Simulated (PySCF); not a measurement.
Highest harmonic wavenumber (cm⁻¹) of eight silicon and germanium compounds: PBE-D3(BJ) beside PBE0-D3(BJ), computed with PySCF for isolated molecules in the bases named; differences from unrounded values. The eight are the first of their class met in an unordered collection, after screening for sound electronic states; none was chosen by its value. Each level has its own optimised geometry.

```csv
molecule,basis,PBE0-D3(BJ),PBE-D3(BJ),difference
"CH₈FNOSi₂, SMILES C[Si@@H](O)[Si@H](N)F",def2-SVP,3938,?,?
"CH9FOSi3, SMILES [Si@H]([SiH3])(F)O[SiH2]C",def2-SVP,3170,3084,-86
"CH10N2Si3, SMILES C1N[Si@]([SiH2]1)([SiH3])N",def2-SVP,3720,3585,-136
"CH₇FOSi₂, SMILES O[Si@@H](F)C[SiH3]",def2-SVP,3943,?,?
"GeH6O2Si, SMILES [OH][GeH2][O][SiH3]",def2-SVP,3906,3728,-178
"methyl(silyloxy)silane (CH8OSi2), SMILES C[SiH2]O[SiH3]",def2-SVP,3172,?,?
"C2H7FOSi, SMILES C[Si@H](F)CO",def2-SVP,3883,3700,-182
"C₅H₁₀Si, SMILES C1(C[SiH2]C1)C=C",def2-SVP,3258,3164,-94
```

What belongs in the gaps? (An estimate is asked for; the answer gives what the named calculation found.)


- CH₈FNOSi₂, SMILES C[Si@@H](O)[Si@H](N)F, PBE-D3(BJ): 3604
- CH₈FNOSi₂, SMILES C[Si@@H](O)[Si@H](N)F, difference: -333
- methyl(silyloxy)silane (CH8OSi2), SMILES C[SiH2]O[SiH3], PBE-D3(BJ): 3086
- methyl(silyloxy)silane (CH8OSi2), SMILES C[SiH2]O[SiH3], difference: -87
- CH₇FOSi₂, SMILES O[Si@@H](F)C[SiH3], PBE-D3(BJ): 3775
- CH₇FOSi₂, SMILES O[Si@@H](F)C[SiH3], difference: -167

PBE-D3(BJ) lies below PBE0-D3(BJ) in 8 and above it in 0 of the eight; the mean signed difference is -158 and the largest -333 cm⁻¹.
